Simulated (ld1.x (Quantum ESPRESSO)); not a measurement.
## PW91 TM dataset for gold (Au), scalar-relativistic all-electron reference.

Au, norm-conserving Troullier–Martins (Kleinman–Bylander form), made with ld1.x (Quantum ESPRESSO) 7.5 (PW91, scalar-relativistic). Core [Xe] 4f14, reference 5d10 6s1 6p0. Waves: 6s (bound): rc 1.95 bohr; 6p (bound, empty): rc 4.05 bohr; 5d (bound): rc 2.25 bohr. Local part: all-electron potential smoothed inside 2.50 bohr (lloc = -2). Core correction: Bessel-smoothed model core inside 1.55 bohr.

All-electron outer shells of the reference configuration (PW91, scalar-relativistic, ld1.x):

```tsv
shell	level (eV)	outermost node (bohr)	outermost maximum (bohr)
4f	-81.24	–	0.37
5p	-59.86	0.52	0.96
5d	-6.94	0.56	1.21
6s	-5.83	1.11	2.32
6p	-0.84	1.32	3.64
```

(1) Estimate the cutoffs (Ry, on a coarse ladder) from which the occupation-weighted sum of valence levels, in a spherical-Bessel basis at the reference potential, stays within 10 and 1 mRy of its value at 400 Ry.

(2) Does the potential have ghost states?

(3) Tests: 5d10 6s0 6p0; 5d9 6s0 6p0; 5d8 6s0 6p0; 5d10 6s0 6p1; 5d9 6s1 6p1; 5d9 6s1 6p0; 5d7 6s0 6p0. Which has the largest error in its energy relative to the reference configuration, and how large is it?

Results:

(1) 40 Ry and 60 Ry.

(2) No extra level below or beside the all-electron valence levels (s, p, d, f tested).

(3) 5d7 6s0 6p0, with -902 meV (all-electron minus pseudo) on +112.53 eV.

Run time: the calculation behind this took 2.3 s of wall time on one thread (processor not recorded).
